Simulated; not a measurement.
Input (RI-MP2/def2-TZVPPD):
A basis named .json is the Basis Set Exchange file of that set.

Input:
```yaml
crystal:
  periodic: [false, false, false]
  atoms:
    - {symbol: Be, position_ang: [-0.00000000, -0.00000000, -1.33525805]}
    - {symbol: H, position_ang: [-0.00000000, -0.00000000, -2.65794029]}
    - {symbol: Cl, position_ang: [0.00000000, 0.00000000, 0.47052779]}
basis:
  gaussian:
    orbitals: def2-TZVPPD.json
    fitting: {mean_field: def2-universal-jkfit, correlation: def2-TZVPPD-RIFIT.json}
magnetization: {spin_polarized: false}
correlation: {method: mp2, electrons: outside_noble_gas}
```

Output:

```
Functional definition: HF
integrals: 0.02 GiB planned
197 factors; integrals over basis functions are off by at most 3.3e0 eV
236 factors; integrals over basis functions are off by at most 1.4e0 eV
mean field: 0.11 GiB planned
mean field evaluation 1: about -12919.0883 eV, gradient 1.3e1 eV
mean field evaluation 2: about -12919.8183 eV, gradient 5.6e0 eV
mean field evaluation 4: about -12919.9005 eV, gradient 2.3e-1 eV
mean field -12919.90076302 eV, -474.7975956175 hartree, gradient 9.4e-7 eV, S^2 0.000000; 0 other end points of the search recorded, 0 dependent functions left out
6 core orbitals not correlated
reference -12919.90076302 eV, -474.7975956175 hartree; 5, 5 occupied and 79, 79 virtual orbitals, 236 factors
second order -6.39963865 eV of doubles, -0.00000000 eV of singles
Total energy: -12926.30040166 eV, -475.0327779999 hartree
```
